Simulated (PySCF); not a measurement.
A series of related molecules.

All values: PBE0/pcSseg-1 (PySCF) at GFN2-xTB geometries, gas phase, one conformer each.

(1) Rank by HOMO energy, lowest first.
A. `CN(C1CC1)[C@H]1C=N[SiH2]C1`
B. `CN(C=O)[C@@H]1C=N[SiH2]C1`
C. `C=CN(C)[C@H]1C=N[SiH2]C1`
D. `CCN(C)[C@H]1C=N[SiH2]C1`
E. `CC(=O)N(C)[C@@H]1C=N[SiH2]C1`
F. `C1[SiH2]N=C[C@H]1NC`

Results:

(1) B (-6.97 eV), E (-6.79 eV), F (-6.54 eV), A (-6.37 eV), D (-6.23 eV), C (-5.77 eV).

All values together:

```csv
SMILES,change,formula,μ (D),HOMO (eV),LUMO (eV),lowest IAO charge (e),highest IAO charge (e),lowest Hirshfeld charge (e),highest Hirshfeld charge (e)
CN[C@@H]1C=N[SiH2]C1,parent,C4H10N2Si,2.81,-6.54,-0.39,-0.584 (C),+0.877 (Si),-0.269 (N),+0.377 (Si)
CC(=O)N(C)[C@@H]1C=N[SiH2]C1,H on N replaced by COCH3,C6H12N2OSi,3.60,-6.79,-0.59,-0.570 (C),+0.877 (Si),-0.291 (O),+0.382 (Si)
CN(C)[C@@H]1C=N[SiH2]C1,H on N replaced by CH3,C5H12N2Si,2.62,-6.27,-0.38,-0.587 (C),+0.878 (Si),-0.267 (N),+0.377 (Si)
CN(C1CC1)[C@H]1C=N[SiH2]C1,H on N replaced by cPr,C7H14N2Si,2.60,-6.37,-0.36,-0.585 (C),+0.878 (Si),-0.268 (N),+0.377 (Si)
C=CCN(C)[C@@H]1C=N[SiH2]C1,H on N replaced by allyl,C7H14N2Si,2.59,-6.37,-0.42,-0.585 (C),+0.880 (Si),-0.269 (N),+0.377 (Si)
C=CN(C)[C@H]1C=N[SiH2]C1,H on N replaced by vinyl,C6H12N2Si,1.30,-5.77,-0.61,-0.580 (C),+0.876 (Si),-0.262 (N),+0.380 (Si)
CN(C=O)[C@@H]1C=N[SiH2]C1,H on N replaced by CHO,C5H10N2OSi,3.17,-6.97,-0.70,-0.574 (C),+0.875 (Si),-0.286 (O),+0.382 (Si)
CCN(C)[C@H]1C=N[SiH2]C1,H on N replaced by C2H5,C6H14N2Si,2.58,-6.23,-0.39,-0.587 (C),+0.877 (Si),-0.267 (N),+0.377 (Si)
```

Conformers: `[CH3:1][NH:2][C@@H:3]1[CH:4]=[N:5][SiH2:6][CH2:7]1` with C1–N2–C3–C4 -169°, N2–C3–C4–N5 -142°, C4–N5–Si6–C7 8°, N5–Si6–C7–C3 -15°, N2–C3–C7–Si6 141°; `[CH3:1][C:2](=[O:3])[N:4]([CH3:5])[C@@H:6]1[CH:7]=[N:8][SiH2:9][CH2:10]1` with C1–C2–N4–C5 0°, C2–N4–C6–C7 -126°, N4–C6–C7–N8 -139°, C7–N8–Si9–C10 7°, N8–Si9–C10–C6 -13°, N4–C6–C10–Si9 140°; `[CH3:1][N:2]([CH3:3])[C@@H:4]1[CH:5]=[N:6][SiH2:7][CH2:8]1` with C1–N2–C4–C5 -169°, N2–C4–C5–N6 -140°, C5–N6–Si7–C8 6°, N6–Si7–C8–C4 -11°, N2–C4–C8–Si7 138°; `[CH3:1][N:2]([C@H:3]1[CH:4]=[N:5][SiH2:6][CH2:7]1)[CH:8]1[CH2:9][CH2:10]1` with C1–N2–C3–C4 -63°, C1–N2–C8–C9 152°, N2–C3–C4–N5 142°, C4–N5–Si6–C7 -6°, N5–Si6–C7–C3 12°, N2–C8–C9–C10 -107°; `[CH2:1]=[CH:2][CH2:3][N:4]([CH3:5])[C@@H:6]1[CH:7]=[N:8][SiH2:9][CH2:10]1` with C1–C2–C3–N4 -128°, C2–C3–N4–C5 -170°, C3–N4–C6–C7 -168°, N4–C6–C7–N8 -143°, C7–N8–Si9–C10 7°, N8–Si9–C10–C6 -13°, N4–C6–C10–Si9 141°; `[CH2:1]=[CH:2][N:3]([CH3:4])[C@H:5]1[CH:6]=[N:7][SiH2:8][CH2:9]1` with C1–C2–N3–C4 7°, C2–N3–C5–C6 149°, N3–C5–C6–N7 140°, C6–N7–Si8–C9 -7°, N7–Si8–C9–C5 13°, N3–C5–C9–Si8 -139°; `[CH3:1][N:2]([CH:3]=[O:4])[C@@H:5]1[CH:6]=[N:7][SiH2:8][CH2:9]1` with C1–N2–C3–O4 -178°, C1–N2–C5–C6 51°; `[CH3:1][CH2:2][N:3]([CH3:4])[C@H:5]1[CH:6]=[N:7][SiH2:8][CH2:9]1` with C1–C2–N3–C4 -83°, C2–N3–C5–C6 -59°, N3–C5–C6–N7 141°, C6–N7–Si8–C9 -6°, N7–Si8–C9–C5 12°, N3–C5–C9–Si8 -139°.

Q: Give the shifts from the parent, `CN[C@@H]1C=N[SiH2]C1`.

A: 
```
                      SMILES  change in μ (D)  change in HOMO (eV)  change in LUMO (eV)
CC(=O)N(C)[C@@H]1C=N[SiH2]C1            +0.79                -0.25                -0.20
     CN(C)[C@@H]1C=N[SiH2]C1            -0.19                +0.27                +0.01
  CN(C1CC1)[C@H]1C=N[SiH2]C1            -0.21                +0.17                +0.03
  C=CCN(C)[C@@H]1C=N[SiH2]C1            -0.22                +0.17                -0.03
    C=CN(C)[C@H]1C=N[SiH2]C1            -1.51                +0.77                -0.22
   CN(C=O)[C@@H]1C=N[SiH2]C1            +0.36                -0.43                -0.31
     CCN(C)[C@H]1C=N[SiH2]C1            -0.23                +0.31                 0.00
```

Timing: 8 timed runs behind this (PBE0/pcSseg-1 NMR shielding; inputs of 17 to 24 atoms) needed 44 to 71 s of wall time each (median 63 s), on one thread of Arm Neoverse N1 or Arm Neoverse V1. The hosts were shared with other jobs.
